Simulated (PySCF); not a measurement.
Homolysis of single bonds, series SiF3-X. All species are isolated molecules in the gas phase. One relaxed conformer stands for each flexible species; it need not be the lowest. Strings in code marks are SMILES.

All values below come from PBE-D3(BJ)/def2-TZVP // r2SCAN-D4/def2-TZVP (PySCF). 

A: whole molecule (`N[Si](F)(F)F`)
B: radical fragment (`F[Si](F)F`)
C: whole molecule (`F[Si](F)(F)C`)

A design calls for the lowest dipole moment in this set. Which member fits?

B (1.02 D); next is C (2.31 D).
